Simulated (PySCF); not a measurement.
**Telling isomers of C$_{8}$H$_{11}$FO apart by NMR**

Theoretical values (PySCF 2.14): σ from GIAO-PBE0/pcSseg-1, GFN2-xTB geometry. A single conformation, non-relativistic Hamiltonian, no solvent model, rapidly exchanging positions averaged.

δ = σ(ref) − σ, references computed at the same level: TMS for 1H (σ = 31.72 ppm) and 13C (σ = 186.93 ppm). Splittings of carbon signals by F and P are missing where no couplings were computed. Where no couplings were computed, multiplicities follow the n + 1 count of equivalent neighbours, and m marks all less simple cases (inequivalent or close neighbours, rings, F or P nearby). Shifts are as computed. Against solution values, carbons near 30 ppm lie about +3 ppm off and those near 130 ppm about +5 ppm. Of 1211 compounds with measured shifts, 218 miss one by over three times the rms of a fit or turn the order of signals round; such compounds aren't used in these exercises.

(1) Tabulate the signals of `C=C[C@@H]1[C@@H](C(=O)F)C[C@@H]1C`, `C=C[C@@]1(C)C[C@@]1(C)C(=O)F`, `C=CC(C=C)[C@H](C)C(=O)F` and their relative energies.

(2) What is the quickest way to tell C=C[C@@]1(C)C[C@@]1(C)C(=O)F from C=CC(C=C)[C@H](C)C(=O)F?

(3) What is the quickest way to tell C=C[C@@H]1[C@@H](C(=O)F)C[C@@H]1C from C=CC(C=C)[C@H](C)C(=O)F?

(4) What is the quickest way to tell C=C[C@@H]1[C@@H](C(=O)F)C[C@@H]1C from C=C[C@@]1(C)C[C@@]1(C)C(=O)F?

## Answers

(1) 
```tsv
SMILES	carbon types	δC	δH	E rel. (kcal/mol)
C=C[C@@H]1[C@@H](C(=O)F)C[C@@H]1C	1×C 4×CH 2×CH2 1×CH3	176.0, 146.5, 125.8, 50.8, 40.0, 31.9, 26.9, 19.3	6.29 (m, 1H), 5.45 (m, 1H), 5.45 (m, 1H), 2.96 (m, 1H), 2.89 (m, 1H), 2.77 (m, 1H), 2.39 (m, 1H), 1.48 (m, 1H), 1.16 (d, 3H)	0.0
C=C[C@@]1(C)C[C@@]1(C)C(=O)F	3×C 1×CH 2×CH2 2×CH3	171.5, 142.0, 127.1, 41.1, 30.0, 29.5, 22.1, 16.7	5.88 (m, 1H), 5.68 (m, 1H), 5.49 (m, 1H), 1.85 (m, 1H), 1.50 (s, 3H), 1.46 (s, 3H), 0.70 (m, 1H)	1.1
C=CC(C=C)[C@H](C)C(=O)F	1×C 4×CH 2×CH2 1×CH3	173.4, 148.2, 145.1, 124.8, 121.3, 61.9, 47.7, 16.8	6.57 (m, 1H), 5.87 (m, 1H), 5.50 (m, 1H), 5.48 (m, 1H), 5.45 (m, 1H), 5.38 (m, 1H), 2.65 (m, 1H), 2.56 (m, 1H), 1.31 (d, 3H)	5.5
```

Energies are electronic energies at PBE0/pcSseg-1 on these geometries, without zero-point or thermal terms, each for the one conformer computed, which needn't be the lowest.

(2) Both give the same number of carbon signals, but DEPT or the intensities differ. The first has a three-membered-ring carbon (C) at 41.1 ppm, the second an allylic sp3 CH at 61.9 ppm. Their most deshielded carbons lie at 171.5 and 173.4 ppm. In the proton spectra the most deshielded non-exchanging signals are 5.88 (m, 1H) and 6.57 (m, 1H).

(3) Both give the same number of carbon signals, with the same numbers of each carbon type, so the positions decide. The first has an sp3 CH2 in a ring at 26.9 ppm, the second an allylic sp3 CH at 61.9 ppm. Their most deshielded carbons lie at 176.0 and 173.4 ppm.

(4) Both give the same number of carbon signals, but DEPT or the intensities differ. The first has an allylic sp3 CH at 50.8 ppm, the second a three-membered-ring carbon (C) at 41.1 ppm. Their most deshielded carbons lie at 176.0 and 171.5 ppm. In the proton spectra the most deshielded non-exchanging signals are 6.29 (m, 1H) and 5.88 (m, 1H).

Run times: 3 timed runs behind this (PBE0/pcSseg-1 NMR shielding; inputs of 21 atoms) needed 62 s to 2.2 min of wall time each, on one thread of AMD EPYC 7R43 or Arm Neoverse V1 (where recorded). Some hosts were shared with other jobs.
